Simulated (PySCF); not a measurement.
# Spinor energies of Db⁸⁶⁺ (dubnium, charge +86)

Start: [Ar] 3d1; 3d5/2 filled at m_j = +5/2. Calculated with PySCF 2.14 in an uncontracted even-tempered set (14 s from 38 bohr⁻², ratio 2.8; 13 p from 50 bohr⁻², ratio 2.8; 8 d from 50 bohr⁻², ratio 2.8; 3 f from 150 bohr⁻², ratio 3): generalised Hartree-Fock with the X2C-1e Hamiltonian and a Gaussian nucleus; one run each with spin-orbit coupling (SO) screened by Boettger's factors, then bare. This is a chosen level, not necessarily the ground level.

| spinor shell | electrons | ε, screened SO (eV) | ε, bare SO (eV) | weight of nominal j (bare SO) | rms radius, bare SO (bohr) |
| --- | --- | --- | --- | --- | --- |
| 1s1/2 | 2 | -169883.5 | -169875.3 | 1.000 | 0.0122 |
| 2s1/2 | 2 | -40009.1 | -40007.0 | 1.000 | 0.0496 |
| 2p1/2 | 2 | -39063.1 | -39233.4 | 1.000 | 0.0407 |
| 3s1/2 | 2 | -15543.4 | -15542.9 | 1.000 | 0.124 |
| 3p1/2 | 2 | -15154.9 | -15198.7 | 1.000 | 0.115 |
| 3p3/2 | 4 | -13107.9 | -13099.0 | 1.000 | 0.136 |
| 3d5/2 | 1 | -12316.7 | -12301.1 | 1.000 | 0.119 |

**Question.** Where does 2p3/2 lie, and what is the 2p spin-orbit splitting (bare SO)?

**Answer.** At -31381.6 eV, 7851.8 eV above 2p1/2.

```
   quantity   screened SO       bare SO
E (hartree)  -29865.54049  -29875.10986
        M_J           5/2           5/2
       ⟨J²⟩         8.750         8.750
       ⟨L²⟩         6.310         6.324
       ⟨S²⟩         1.060         1.074
```

Each row is a mean over spinors that exchange with the open shell spreads, by up to 40.747 eV (3p3/2).

Breit and QED terms are absent; they matter most for the inner s and p1/2 levels.

Densities and radii are taken from the X2C orbitals without a picture-change correction, which distorts them close to the nucleus.
